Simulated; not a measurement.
Values are calculated unless marked as measured or tabulated.
Pr I, configuration [Xe] 4f3 6s2.

Level of theory: Dirac Kohn-Sham, LDA (Slater exchange, Perdew-Wang correlation), spin-unpolarised, spherical densities, finite nucleus; open shells fill j = l - 1/2 first; Fermi nuclear charge, rms radius 4.8919 fm (a radial shooting solver on a logarithmic mesh with Libxc functionals).

Energy parts (eV):
| part | energy |
|---|---|
| total | -251308.87 |
| kinetic | 270213.50 |
| electron-nucleus | -613390.83 |
| Hartree | 97579.25 |
| exchange-correlation | -5710.79 |

Orbitals (lengths in bohr, moments of r in powers of bohr; r(max) is where P^2 peaks; r(90%) holds 90 % of the orbital's charge):
orbital,occ.,eigenvalue (eV),r(90%),r(max),<r^4>,small-component weight
1s1/2,2,-41731.99,0.0435,0.01543,1.650e-06,4.77e-02
2s1/2,2,-6711.814,0.159,0.08749,0.0002697,1.04e-02
2p1/2,2,-6346.583,0.142,0.06651,0.0001690,1.04e-02
2p3/2,4,-5864.957,0.150,0.07187,0.0002124,9.79e-03
3s1/2,2,-1447.300,0.400,0.2496,0.01092,3.20e-03
3p1/2,2,-1291.527,0.394,0.2362,0.01011,3.15e-03
3p3/2,4,-1196.158,0.411,0.2478,0.01201,2.97e-03
3d3/2,4,-923.1547,0.384,0.1985,0.009089,2.85e-03
3d5/2,6,-902.5756,0.389,0.2017,0.009591,2.80e-03
4s1/2,2,-287.1067,0.896,0.5794,0.2801,9.95e-04
4p1/2,2,-228.8137,0.933,0.5875,0.3274,9.27e-04
4p3/2,4,-208.1493,0.974,0.6126,0.3888,8.66e-04
4d3/2,4,-112.2478,1.09,0.6311,0.6013,7.15e-04
4d5/2,6,-108.6253,1.10,0.6394,0.6358,6.99e-04
4f5/2,3,-1.5196,2.15,0.6904,21.23,3.34e-04
4f7/2,0,-1.1797,2.22,0.6960,26.43,3.27e-04
5s1/2,2,-39.0224,2.17,1.351,9.742,2.13e-04
5p1/2,2,-23.4657,2.51,1.483,17.19,1.66e-04
5p3/2,4,-20.6396,2.65,1.557,21.43,1.50e-04
6s1/2,2,-3.5847,6.55,3.788,784.4,2.42e-05

The highest occupied level is 4f5/2 at -1.520 eV. Summed over all electrons, <r^2> = 89.10 bohr^2, which gives a Langevin (diamagnetic) susceptibility term of -70.6 x 10^-6 cm^3/mol. The electron density at the nucleus is 4.152e+05 e/bohr^3. The density falls to 0.001 e/bohr^3 at r = 5.37 bohr.

Time and hardware: the run behind this needed 0.18 s (wall time) on one thread (processor not recorded).
